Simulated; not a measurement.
Reactions of C$_{2}$H$_{6}$BFN$_{2}$ (`N=CC(N)BF`).

Calculated with an electronic-structure code (gas phase, PBE0-D4/def2-TZVP geometries, no zero-point term in ΔE). CCSD(T)/CBS adds triple-zeta CCSD(T) − MP2 to the extrapolated MP2 energy (def2 sets, frozen cores). This one scheme is used for every species. DFT in def2-TZVPP. B3LYP here is the variant with VWN-RPA as its local correlation; programs differ in this. Each species was taken in one conformer, which may not be the lowest.

```tsv
reaction	B3LYP-D4 (eV)	CCSD/CBS(def2) (eV)
`N=CC(N)BF` + CH₄ → `CC(N)BF` + `C=N`	0.36	0.29
`N=CC(N)BF` + H₂O → `OBF` + `N=CCN`	-1.65	-1.60
`N=CC(N)BF` + `C#CO` → `C#COC=N` + `NCBF`	-0.05	0.04
`N=CC(N)BF` + CH₃NH₂ → `CNC=N` + `NCBF`	-0.39	-0.28
`N=CC(N)BF` + `C=N` → `C=NBF` + `N=CCN`	-1.07	-0.94
```

Task: Give the CCSD(T)/CBS values in the same order. (An estimate is asked.)

Result: the program gave: 0.31, -1.58, 0.02, -0.28, -0.93 eV.

Largest T1 diagnostic: 0.015, for `C#COC=N`.

Wall times of runs on species here: CCSD(T)/def2-TZVPP single point (13 runs), 0.3 s to 4.9 min each. They ran on 2 to 4 threads of Arm Neoverse V1 or Arm Neoverse V2 (where recorded). Some shared hosts; development build.
